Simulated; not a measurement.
Reactions of C2H4FI, SMILES `CC(F)I`.

Isolated molecules relaxed with PBE0-D4/def2-TZVP; ΔE leaves out vibrations. CCSD(T)/CBS adds triple-zeta CCSD(T) − MP2 to the extrapolated MP2 energy (def2 sets, frozen cores). This one scheme is used for every species. Functionals use def2-TZVPP. def2 core potentials past Kr. For I outer-core shells are correlated without core-valence functions, which leaves a few kJ/mol of doubt a bond. One conformer a species, not always the lowest.

```
                                                              reaction  CCSD(T)/CBS(def2) (eV)
                                     `CC(F)I` + `CI` → `FC(I)CI` + CH₄                       ?
                             `CC(F)I` + silanol → `FC(I)O[SiH3]` + CH₄                       ?
                                     `CC(F)I` + `CI` → `CC(I)CI` + H–F                   -0.67
                                        `CC(F)I` + H–F → `CC(F)F` + HI                    0.01
           `CC(F)I` + `CO[SiH2]S[SiH2]O` → `CO[SiH2]S[SiH2]OC` + `FCI`                    0.98
`CC(F)I` + `[OH][Al]([F])[O][SiH3]` → `C[O][Al]([F])[O][SiH3]` + `FCI`                    0.89
                                       `CC(F)I` + HCl → `CC(F)Cl` + HI                    0.08
```

**Question.** Fill in the missing values. (Best estimate.)

**Answer.** The calculation gave: `CC(F)I` + `CI` → `FC(I)CI` + CH₄: -0.06 eV; `CC(F)I` + silanol → `FC(I)O[SiH3]` + CH₄: +0.21 eV.

Largest T1 diagnostic: 0.012, for `[OH][Al]([F])[O][SiH3]`.

Wall-clock times of runs on species here (2 to 17 atoms): PBE0-D4/def2-TZVPP single point (17 runs), 0.15 to 4.9 s each on 2 to 4 threads, plus one NVIDIA H100 GPU for 4 of the runs; PBE0-D4/def2-TZVP vibrational analysis (14 runs), 1.2 s to 2.7 min each on 2 to 4 threads, plus one NVIDIA H100 GPU for one of the runs. They ran on various AMD EPYC and Arm Neoverse processors (where recorded). Some hosts and some GPUs were shared, so the times are rough. The program was a development build.
